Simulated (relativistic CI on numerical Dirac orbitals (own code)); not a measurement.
## Radial parameters of Fr⁸⁶⁺

Calculated at this level of theory: Dirac equation for one electron, model QED (radiative potential, 1s self-energy scaled to tabulated hydrogen-like ionisation energies) (own radial code, finite nucleus).

Slater integrals F^k, G^k are unscaled and averaged over j, outside the closed core (none); ζ comes from projecting the Hamiltonian with its Breit term on Σ l·s of the shell.

- 2p: ζ(2p) = 1.8782e+07 cm⁻¹; <r>(2p) = 0.05219, <r^2>(2p) = 0.003345 (bohr units).
- 3p: ζ(3p) = 5.6008e+06 cm⁻¹; <r>(3p) = 0.133, <r^2>(3p) = 0.02061 (bohr units).
- 3d: ζ(3d) = 888900 cm⁻¹; <r>(3d) = 0.1167, <r^2>(3d) = 0.01564 (bohr units).

Averages of the first 10 configurations, taken without configuration mixing, which lowers the lowest level and can move excited configurations by several eV; other configurations of the list can lie among them:

| Configuration | Parity | States | Average energy above the lowest level (eV) |
| --- | --- | --- | --- |
| 1s | even | 2 | 0 |
| 2s | even | 2 | 85996 |
| 2p | odd | 6 | 88273 |
| 3s | even | 2 | 102984 |
| 3p | odd | 6 | 103664 |
| 3d | even | 10 | 104174 |
| 4s | even | 2 | 108780 |
| 4p | odd | 6 | 109063 |
| 4d | even | 10 | 109278 |
| 4f | odd | 14 | 109356 |

Run time: a run of the calculation behind this took 1.3 s of wall time on one thread (processor not recorded).
